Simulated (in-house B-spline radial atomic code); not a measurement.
Successive ionisation energies of tennessine; each step leads to the configuration of the next row (after the last: [Xe] 4f14 5d2). Dirac energy differences include first-order Breit, QED and recoil terms. NIST's values go from ground level to ground level; the uncertainty of those that are theory runs from under 0.1 % in few-electron ions to several per cent in heavy many-electron ones. Computed with an all-electron radial atomic-structure program (B-spline basis): Dirac-Hartree-Fock, average of the configuration, finite nuclei.

For ions that NIST doesn't list, the configuration is carried over from the isoelectronic series.

| ion | configuration | ionisation energy (eV) | highest orbital | largest mean radius (bohr) |
| --- | --- | --- | --- | --- |
| Ts29+ | [Xe] 4f14 5d10 5f8 6s2 | 843.1 | 5f7/2 | 0.73886 |
| Ts30+ | [Xe] 4f14 5d10 5f7 6s2 | 882.7 | 5f7/2 | 0.73305 |
| Ts31+ | [Xe] 4f14 5d10 5f6 6s2 | 922.7 | 5f7/2 | 0.72736 |
| Ts32+ | [Xe] 4f14 5d10 5f5 6s2 | ? | ? | ? |
| Ts33+ | [Xe] 4f14 5d10 5f4 6s2 | 1004.3 | 6s1/2 | 0.71632 |
| Ts34+ | [Xe] 4f14 5d10 5f3 6s2 | 1045.9 | 6s1/2 | 0.71096 |
| Ts35+ | [Xe] 4f14 5d10 5f2 6s2 | 1088.0 | 6s1/2 | 0.7057 |
| Ts36+ | [Xe] 4f14 5d10 5f1 6s2 | 1099.6 | 6s1/2 | 0.70054 |
| Ts37+ | [Xe] 4f14 5d10 5f1 6s1 | 1133.5 | 6s1/2 | 0.69655 |
| Ts38+ | [Xe] 4f14 5d10 5f1 | 1204.5 | 5f7/2 | 0.52815 |
| Ts39+ | [Xe] 4f14 5d10 | 1503.0 | 5d5/2 | 0.50358 |
| Ts40+ | [Xe] 4f14 5d9 | 1548.7 | 5d5/2 | 0.50044 |
| Ts41+ | [Xe] 4f14 5d8 | 1594.7 | 5d5/2 | 0.49766 |
| Ts42+ | [Xe] 4f14 5d7 | ? | ? | ? |
| Ts43+ | [Xe] 4f14 5d6 | 1688.0 | 5d5/2 | 0.49222 |
| Ts44+ | [Xe] 4f14 5d5 | ? | ? | ? |
| Ts45+ | [Xe] 4f14 5d4 | 1782.8 | 5d5/2 | 0.48693 |
| Ts46+ | [Xe] 4f14 5d3 | 1830.7 | 5d5/2 | 0.48434 |

(1) Fill in the row of Ts32+.

(2) Fill in the row of Ts42+.

(3) Fill in the row of Ts44+.

Answers

(1) ionisation energy (eV): 963.3; highest orbital: 6s1/2; largest mean radius (bohr): 0.72179.

(2) ionisation energy (eV): 1641.2; highest orbital: 5d5/2; largest mean radius (bohr): 0.49492.

(3) ionisation energy (eV): 1735.2; highest orbital: 5d5/2; largest mean radius (bohr): 0.48956.

Run times: 19 timed runs behind this took 0.81 to 2.4 s of wall time each (median 1.2 s), on one thread (processor not recorded).
